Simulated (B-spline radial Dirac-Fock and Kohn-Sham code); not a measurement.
# Electron momentum distribution of Hs⁹²⁺: Compton profiles

System: the Hs⁹²⁺ ion in the configuration [Ne] 3s2 3p4 (predicted ground configuration).

Input file task.json (cfg lists n, l and occupation; rrms is the nuclear radius in fm):

```json
{"items": [{
  "Z": 108,
  "q": 92,
  "cfg": [[1, 0, 2], [2, 0, 2], [2, 1, 6], [3, 0, 2], [3, 1, 4]],
  "A": 269,
  "rrms": 5.9666,
  "do": ["scatter"],
  "s": [0.0, 0.05, 0.1, 0.15, 0.2, 0.25, 0.3, 0.35, 0.4, 0.45, 0.5, 0.6, 0.7, 0.8, 0.9, 1.0, 1.1, 1.2, 1.4, 1.6, 1.8, 2.0, 2.5, 3.0, 3.5, 4.0, 5.0, 6.0],
  "pz": [0, 0.1, 0.2, 0.3, 0.4, 0.5, 0.6, 0.8, 1.0, 1.2, 1.4, 1.6, 1.8, 2.0, 2.5, 3.0, 4.0, 5.0, 7.0, 10.0, 15.0, 20.0, 30.0, 40.0, 60.0, 100.0],
  "hv_scatter": [1000, 5000, 8047.8, 20000, 30000, 200000, 500000, 1000000]
}]}
```

Launch: `python xray_run.py task.json out`

The computed values come from a radial atomic solver: the impulse approximation on relativistic Hartree-Fock (Dirac-Fock) wave functions, averaged over the configuration. pz is in atomic units of momentum; subshell profiles are per electron, for a selection of subshells; open shells are spread over both j values by their weights.

| pz | J total | J 1s1/2 | J 3s1/2 | J 3p1/2 | J 3p3/2 |
| --- | --- | --- | --- | --- | --- |
| 0 | 0.3113 | 0.00560 | 0.0419 | 0.0243 | 0.0280 |
| 1 | 0.3105 | 0.00560 | 0.0415 | 0.0243 | 0.0280 |
| 1.2 | 0.3101 | 0.00560 | 0.0414 | 0.0243 | 0.0280 |
| 1.4 | 0.3097 | 0.00560 | 0.0412 | 0.0243 | 0.0280 |
| 1.6 | 0.3092 | 0.00559 | 0.0410 | 0.0243 | 0.0280 |
| 1.8 | 0.3087 | 0.00559 | 0.0407 | 0.0243 | 0.0280 |
| 2 | 0.3081 | 0.00559 | 0.0404 | 0.0243 | 0.0280 |
| 2.5 | 0.3063 | 0.00559 | 0.0396 | 0.0243 | 0.0280 |
| 3 | 0.3041 | 0.00559 | 0.0387 | 0.0243 | 0.0279 |
| 4 | 0.2985 | 0.00558 | 0.0364 | 0.0242 | 0.0278 |
| 5 | 0.2915 | 0.00557 | 0.0336 | 0.0241 | 0.0275 |
| 7 | 0.2734 | 0.00555 | 0.0273 | 0.0235 | 0.0265 |
| 10 | 0.2392 | 0.00550 | 0.0178 | 0.0216 | 0.0231 |
| 15 | 0.1780 | 0.00539 | 0.00719 | 0.0158 | 0.0144 |
| 20 | 0.1305 | 0.00524 | 0.00388 | 0.00919 | 0.00669 |
| 30 | 0.08090 | 0.00483 | 0.00337 | 0.00206 | 0.00168 |
| 40 | 0.05395 | 0.00435 | 0.00185 | 0.000981 | 0.00152 |
| 60 | 0.02373 | 0.00331 | 0.000236 | 0.000811 | 0.000748 |
| 100 | 0.006946 | 0.00171 | 0.000107 | 0.000213 | 8.31e-05 |

J(0) = 0.3113. The 3s1/2 subshell gives the largest part, 27 %.

Mean momentum ⟨p⟩ by subshell (a.u.): 1s1/2 159, 2s1/2 56.8, 2p1/2 72.2, 2p3/2 50.7, 3s1/2 28.9, 3p1/2 34.0, 3p3/2 27.7.
